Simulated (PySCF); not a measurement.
# Computed structure and properties of Ra(OH)2

System: Ra(OH)2 (singlet); start: template (C2). Method: PySCF 2.14.0, RKS PBE0, Ra CRENBL with ECP78, O def2-SVP, H def2-SVP; non-relativistic Hamiltonian with scalar-relativistic core potentials where named; density fitting; no spin-orbit coupling.

Input of the relaxation:

```python
mol = gto.M(atom='''
Ra     0.00000     0.00000    -0.13350
O      2.27310    -0.00000     0.88380
H      3.23270    -0.09060     0.94290
O     -2.27310     0.00000     0.88380
H     -3.23270     0.09060     0.94290''',
    basis={'Ra': 'CRENBL', 'O': 'def2-SVP', 'H': 'def2-SVP'},
    ecp={'Ra': 'CRENBL'},
    charge=0, spin=0)
mf = dft.RKS(mol, xc='PBE0')
mf.grids.atom_grid = (50, 194)
mf = mf.density_fit()  # fitting sets: Ra AutoAux, O def2-universal-JKFIT, H def2-universal-JKFIT
mf.conv_tol = 1e-08; mf.max_cycle = 55
mf.kernel(dm0)  # dm0: converged density of the start geometry
# quasi-Newton relaxation in Cartesian coordinates to a largest gradient under 0.00045 Eh/bohr, steps kept in the point group
```

Run from Python with OMP_NUM_THREADS=2; the lines above give its settings. Where DIIS fails, smearing, a level shift and second-order steps follow.
It took 31 s on 2 threads of Arm Neoverse V1, on a shared host, from the converged density of the start.

Course of the relaxation:

```tsv
step	energy above end (eV)	largest force component within the symmetry (eV/Å)
0	0.3692	1.013
1	0.2529	0.623
2	0.1716	0.889
3	0.1363	0.883
4	0.1126	0.482
5	0.0747	0.422
6	0.0621	1.041
7	0.0444	0.500
15	0.0030	0.051
16	0.0005	0.133
17	0.0007	0.045
18	0.0003	0.032
19	0.0001	0.017
20	0.0000	0.010
```
(The steps between are left out.)

Relaxed geometry (C2v):

```xyz
5

Ra    0.0000    0.0000   -0.6812
O     1.9236   -0.0379    0.6602
H     2.4808   -0.0446    1.4403
O    -1.9236    0.0379    0.6602
H    -2.4808    0.0446    1.4403
```

| contact | Å |
| --- | --- |
| Ra1–O2 (OH) | 2.345 |
| Ra1–O4 (OH) | 2.345 |

On the finer grid (75, 302):

| Property | Result |
| --- | --- |
| HOMO | -6.06 eV |
| LUMO | -1.26 eV |
| Dipole about the centre of mass | 4.71 D |
| Set of Mulliken populations of Ra1 outside the core potential | s 2.08, p 6.12, d 0.74 |
| D3(BJ) dispersion energy (not in the energies) | -0.050 eV |

```tsv
atom	Mulliken (e)	Löwdin (e)	spin (e)
Ra1	1.06	0.87	0.00
O2	-0.68	-0.49	0.00
H3	0.15	0.05	0.00
O4	-0.68	-0.49	0.00
H5	0.15	0.05	0.00
```

A rough frequency check found all modes real, so this is a minimum.

Taking off one OH (charge -1, singlet; the rest: singlet) in vacuum, both parts rigid, costs 8.94 eV; the small basis without counterpoise inflates it. Most of it is the attraction of opposite charges; other ways to part are cheaper, and one spin state was tried for the rest.

Rigid scan of OH along the line from its metal:

distance to O2 (Å), energy (eV) and a bar:
```
     2.05      0.844 ########
     2.15      0.328 ###
     2.25      0.072 #
     2.35      0.000 
     2.45      0.056 #
     2.55      0.198 ##
     2.75      0.625 ######
     3.05      1.379 #############
     3.45      2.315 ######################
     3.95      3.204 ##############################
```

One start shape was tried, so this needn't be the lowest isomer.
